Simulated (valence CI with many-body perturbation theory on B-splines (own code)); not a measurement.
Results of a calculation; reference values are marked as such.
Th⁶⁹⁺: what the settings do

Level of theory: relativistic CI+MBPT: three valence electrons over a frozen Dirac-Fock core [Ar], a basis of 6 s, 6 p, 5 d, 5 f, 1 g functions for each j, with the one-electron correlation potential Σ1, the two-electron term Σ2, the three-electron term Σ3, Breit, model QED; selected CI, second order for the rest, scaled by the run's own slope (own B-spline code, finite nucleus).

No measured spectrum was set against this ion. As an estimate, large intervals hold to a few tenths of a per cent, small ones and those within an open d or f shell to about a per cent. The list stops below the first excitations out of the core. Only levels of the ground parity were solved; by the run's estimate the other parity begins above the list, which can be wrong where configurations are misplaced.

The reference run has the lowest level (3d3/2^3) J=3/2 and an ionisation energy of 8354.59 eV. Its largest variational space holds 2121 state functions.

Levels are named by their leading jj configuration (3d3/2^4 stands for four electrons in 3d with j = 3/2), which in mixed levels can hold well under half, so a name can repeat and another be missing. Letters in brackets count levels of one name in rising energy.

Changed runs:
A. box radius (bohr) 1.6373 → 3.34
B. Breit term on → off; QED terms on → off
C. factor on the speed of light 1 → 100; QED terms on → off
D. size limit of the variational space 10000 → 300; second order for the rest on → off (bad on purpose)

Excitation energies of the reference run in cm⁻¹, and shifts in cm⁻¹:

```
                    Level  Reference         A       B      D
(3d3/2^2 3d5/2) J=5/2 [a]    1410230      +0.1  +28805   +198
    (3d3/2^2 3d5/2) J=3/2    1472210      +0.1  +24049   +686
    (3d3/2^2 3d5/2) J=9/2    1501720      +0.1  +53227   +446
    (3d3/2^2 3d5/2) J=7/2    1513610      +0.1  +45143   +824
    (3d3/2^2 3d5/2) J=1/2    1528420      +0.1  +27928   -321
(3d3/2^2 3d5/2) J=5/2 [b]    1787720      +0.1  +25643  +1255
   Ionisation energy (eV)    8354.59  -0.00036   +9.70  -0.08
```

Run C ends with another lowest level, (3d3/2^2 3d5/2) J=3/2, and an ionisation energy of 8196.86 eV.

Run times: 4 timed runs behind this needed 6.8 to 8.8 s of wall time each, on one thread of AMD EPYC 9R45 (Zen 5). The hosts were shared with other jobs.
